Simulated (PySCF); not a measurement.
Two species compared at the same levels of theory.

First species: C₇H₁₃OP.
InChI=1S/C7H13OP/c1-5-9-7(8-4)6(2)3/h5-6H,1H2,2-4H3

Second species: C6H15PSi.
SMILES: `CC(/P=C(/[SiH3])C)(C)C`

Levels: PBE0/pcSseg-1 for dipole moment, HOMO energy, LUMO energy and HOMO–LUMO gap; GFN2-xTB for rotational constant A and rotational constant C. Geometries: GFN2-xTB. All species are isolated and taken at one optimised geometry, non-relativistic unless stated. Electronic properties by PySCF.

Dipoles, sizes and rotational constants follow the conformer. The torsions of the flexible species, by atom-mapped SMILES:
- `[CH2:1]=[CH:2]/[P:3]=[C:4](/[O:5][CH3:6])[CH:7]([CH3:8])[CH3:9]`: C1–C2–P3–C4 180°, P3–C4–O5–C6 0°, P3–C4–C7–C8 119°
- `[CH3:1]/[C:2]([SiH3:3])=[P:4]\[C:5]([CH3:6])([CH3:7])[CH3:8]`: C2–P4–C5–C6 -68°

Values for the first species:

- Dipole moment: 0.98 D
- HOMO energy: -6.00 eV
- LUMO energy: -1.03 eV
- HOMO–LUMO gap: 4.97 eV
- Rotational constant A: 1.726 GHz
- Rotational constant C: 0.726 GHz

Problem. Estimate the same properties for the second species, and the change in each.

Solution. 
```tsv
property	first	second	second less first
dipole moment	0.98 D	1.87 D	+0.89 D
HOMO energy	-6.00 eV	-6.92 eV	-0.92 eV
LUMO energy	-1.03 eV	-1.56 eV	-0.53 eV
HOMO–LUMO gap	4.97 eV	5.36 eV	+0.39 eV
rotational constant A	1.726 GHz	2.599 GHz	+0.873 GHz
rotational constant C	0.726 GHz	0.693 GHz	-0.033 GHz
```

On the first: In atomic units the dipole is 0.39 e·bohr (1 au = 2.5417 D). GFN2-xTB frequencies show an imaginary mode (59i cm⁻¹), so this geometry is no minimum at that level.

On the second: The dipole matches unit charges of opposite sign 0.39 Å apart (1 e·Å = 4.8032 D).

Of two timed runs behind this (PBE0/pcSseg-1 NMR shielding; inputs of 22 to 23 atoms), the shorter took 46 s of wall time and the longer 3.1 min, on one thread of Arm Neoverse V2 (where recorded). Some hosts were shared with other jobs, which can slow a run.
